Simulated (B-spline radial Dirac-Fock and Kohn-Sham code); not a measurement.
Model: relaxed Dirac-Fock hole states (ΔSCF) with Breit and QED corrections and a finite nucleus. Program: a radial B-spline solver. Free atoms and ions in their tabulated ground configurations, energies from the vacuum level.

**Question.** Order these levels by binding energy, lowest first.
A. Nd⁺ 4p3/2
B. Se⁴⁺ 3p1/2
C. Tb⁷⁺ 4d3/2
D. Lr 5p1/2
E. Gd⁷⁺ 4d5/2
F. Rf 5p3/2

**Answer.** B (232.9 eV), A (247.1 eV), E (260.8 eV), C (274.8 eV), F (333.8 eV), D (436.7 eV).

Values without a named source are computed, but for edge energies of neutral atoms, which are taken from tables.
